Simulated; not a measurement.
Calculated with an electronic-structure code (gas phase, PBE0-D4/def2-TZVP geometries, no zero-point term in ΔE). CBS: MP2 limit from def2 TZ/QZ plus the TZ coupled-cluster correction, frozen cores. This one scheme is used for every species. DFT in def2-TZVPP. B3LYP here is the variant with VWN-RPA as its local correlation; programs differ in this. Each species was taken in one conformer, which may not be the lowest.

Reaction (ligand exchange at the Si–O bond): `O=CO[SiH2][SiH2]O` + H₂S → `O[SiH2][SiH2]S` + `O=CO`

| level | ΔE (kJ/mol) | difference from CCSD(T)/CBS |
| --- | --- | --- |
| PBE0-D4 | 20.4 | -12.1 |
| B2PLYP | 33.1 | 0.6 |
| PBE | 15.9 | -16.6 |
| r2SCAN | 26.8 | -5.7 |
| PBE0 | 18.8 | -13.7 |
| B3LYP | 31.2 | -1.3 |
| MP2/def2-TZVPP | 30.9 | -1.6 |
| CCSD/def2-TZVPP | 35.9 | 3.4 |
| MP2/def2-QZVPP | 30.2 | -2.3 |
| CCSD/CBS(def2) | 33.7 | 1.2 |
| CCSD(T)/CBS | 32.5 | 0 |

Largest T1 diagnostic among the species: 0.016.

In def2-TZVPP, CCSD(T) changes the Hartree–Fock value by −6.9 kJ/mol (the triples alone add −1.2 kJ/mol) and MP2 changes it by −10.6 kJ/mol.

CCSD(T)/CBS has its own doubt, a few kJ/mol and more with outer-core shells, so smaller differences from it don't rank the levels.

Wall-clock times of runs on species here: CCSD(T)/def2-QZVPP single point (2 runs), 8 s to 8 min each. They ran on 2 threads of AMD EPYC (where recorded). Some shared hosts; development build.
